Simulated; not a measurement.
Sm4+, configuration [Xe] 4f4 (the NIST ground configuration). All-electron calculation, scalar-relativistic Kohn-Sham, PBEsol, spin-polarised, spherical densities, finite nucleus; open shells are filled with parallel spins first (spin-orbit coupling, left out, can overturn this in heavy ions); Fermi nuclear charge, rms radius 5.0819 fm. Program: a radial shooting solver on a logarithmic mesh with Libxc functionals.

Unscreened Slater integrals over Kohn-Sham orbitals (eV). They are taken over the spin-up orbitals.

integral    value
F0(4f,4f)  29.837
F2(4f,4f)  14.308
F4(4f,4f)  9.0009
F6(4f,4f)  6.4820
F0(4f,5p)  19.309
F2(4f,5p)  6.8520
G2(4f,5p)  3.4267
G4(4f,5p)  2.7072
F0(4f,5s)  21.261
G3(4f,5s)  3.9693
F0(4f,4d)  32.862
F2(4f,4d)  15.866
F4(4f,4d)  10.152
G1(4f,4d)  18.701
G3(4f,4d)  11.767
G5(4f,4d)  8.3274
F0(5p,5p)  16.168
F2(5p,5p)  8.7794
F0(5p,5s)  17.105
G1(5p,5s)  11.556
F0(5p,4d)  20.085
F2(5p,4d)  5.8849
G1(5p,4d)  1.6622
G3(5p,4d)  1.6322
F0(5s,5s)  18.288
F0(5s,4d)  22.291
G2(5s,4d)  2.4324
F0(4d,4d)  36.946
F2(4d,4d)  18.807
F4(4d,4d)  12.593

Derived for the open shells (J is the average intra-shell exchange parameter used in DFT+U). 4f: F4/F2 = 0.629, F6/F2 = 0.453, J = (286 F2 + 195 F4 + 250 F6)/6435 = 1.161 eV.

Cost: the calculation behind this took 0.26 s of wall time on one thread (processor not recorded).
